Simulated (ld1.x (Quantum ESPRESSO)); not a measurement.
Scattering properties, PAW potential for neptunium (Np)

| Quantity | Value |
| --- | --- |
| Element | Np (Z = 93) |
| Generator | ld1.x (Quantum ESPRESSO) 7.5 |
| Type | PAW |
| Functional | PBE |
| Relativity | scalar-relativistic |
| Frozen core | [Xe] 4f14 5d10 |
| Valence charge | 15 |
| Reference configuration | 5f4 6s2 6p6 6d1 7s2 7p0 |
| Partial waves | 6s (bound): rcut 1.80, rcutus 2.00 bohr; 7s (bound): rcut 1.80, rcutus 2.00 bohr; 6p (bound): rcut 2.45, rcutus 2.60 bohr; 7p (bound, empty): rcut 2.45, rcutus 2.60 bohr; 6d (bound): rcut 2.95, rcutus 3.70 bohr; 6d channel at 2.6 Ry: rcut 2.95, rcutus 3.70 bohr; 5f (bound): rcut 1.25, rcutus 1.30 bohr; 5f channel at 1.55 Ry: rcut 1.25, rcutus 1.30 bohr |
| Local potential | all-electron potential smoothed inside 3.20 bohr (lloc = -1) |
| Core correction | Bessel-smoothed model core inside 0.60 bohr |
| Augmentation charge | PSQ, radius 1.40 bohr |

The phase is arctan(r·u′/u) with u = r·R(r), unwrapped; energies in Ry, scanned from -6 to 5 Ry. A pole is an energy at which the radial function vanishes at the test radius. The pseudo phase is shifted by a multiple of π to meet the all-electron one at the reference energy, and phase errors are pseudo minus all-electron; the curves can meet again beyond the range given. Levels narrower than the energy grid can be missing from the lists of poles. n/a: not evaluated, since a narrow level or a reset projector energy made the automatic matching unsafe.

```json
{"channel": "s", "radius (bohr)": "4.00", "reference energy (Ry)": "-0.32", "poles, all-electron": "0.49, 4.49", "poles, pseudo": "0.48, 3.83", "unbroken range about the reference energy with phases within 0.05 rad": "n/a", "phase error 1 Ry above the reference energy (rad)": "n/a"}
{"channel": "p", "radius (bohr)": "4.00", "reference energy (Ry)": "-0.08", "poles, all-electron": "-1.74, 1.47", "poles, pseudo": "-1.74, 1.46, 4.77", "unbroken range about the reference energy with phases within 0.05 rad": "below 2.6", "phase error 1 Ry above the reference energy (rad)": "-0.001"}
{"channel": "d", "radius (bohr)": "4.00", "reference energy (Ry)": "-0.17", "poles, all-electron": "0.14, 3.09", "poles, pseudo": "0.13, 3.08", "unbroken range about the reference energy with phases within 0.05 rad": "below 1.1", "phase error 1 Ry above the reference energy (rad)": "-0.015"}
{"channel": "f", "radius (bohr)": "4.00", "reference energy (Ry)": "-0.31", "poles, all-electron": "-0.29, 2.04", "poles, pseudo": "-0.29, 2.04", "unbroken range about the reference energy with phases within 0.05 rad": "below 3.4", "phase error 1 Ry above the reference energy (rad)": "+0.001"}
```

Phases in the f channel:

| E (Ry) | all-electron | pseudo |
| --- | --- | --- |
| -6.00 | 1.471 | 1.471 |
| -5.74 | 1.469 | 1.469 |
| -5.48 | 1.467 | 1.467 |
| -5.22 | 1.464 | 1.464 |
| -4.96 | 1.462 | 1.462 |
| -4.70 | 1.459 | 1.459 |
| -4.44 | 1.456 | 1.456 |
| -4.18 | 1.453 | 1.453 |
| -3.92 | 1.449 | 1.449 |
| -3.66 | 1.445 | 1.445 |
| -3.40 | 1.441 | 1.441 |
| -3.14 | 1.436 | 1.436 |
| -2.88 | 1.431 | 1.431 |
| -2.62 | 1.425 | 1.425 |
| -2.36 | 1.418 | 1.418 |
| -2.10 | 1.410 | 1.410 |
| -1.84 | 1.401 | 1.401 |
| -1.58 | 1.389 | 1.389 |
| -1.32 | 1.375 | 1.375 |
| -1.06 | 1.357 | 1.357 |
| -0.80 | 1.331 | 1.331 |
| -0.54 | 1.283 | 1.283 |
| -0.28 | -1.658 | -1.658 |
| -0.02 | -1.874 | -1.874 |
| 0.24 | -1.979 | -1.979 |
| 0.50 | -2.177 | -2.177 |
| 0.76 | -2.752 | -2.750 |
| 1.02 | -3.896 | -3.895 |
| 1.28 | -4.385 | -4.385 |
| 1.54 | -4.562 | -4.562 |
| 1.80 | -4.654 | -4.654 |
| 2.06 | -4.717 | -4.717 |
| 2.32 | -4.769 | -4.769 |
| 2.58 | -4.823 | -4.822 |
| 2.84 | -4.892 | -4.889 |
| 3.10 | -5.009 | -4.998 |
| 3.36 | -5.308 | -5.260 |
| 3.62 | -6.497 | -6.277 |
| 3.88 | -7.391 | -7.318 |
| 4.14 | -7.613 | -7.582 |
| 4.40 | -7.706 | -7.686 |
| 4.66 | -7.759 | -7.744 |
| 4.92 | -7.795 | -7.782 |

The run behind this took 3.3 s of wall time on one thread (processor not recorded).
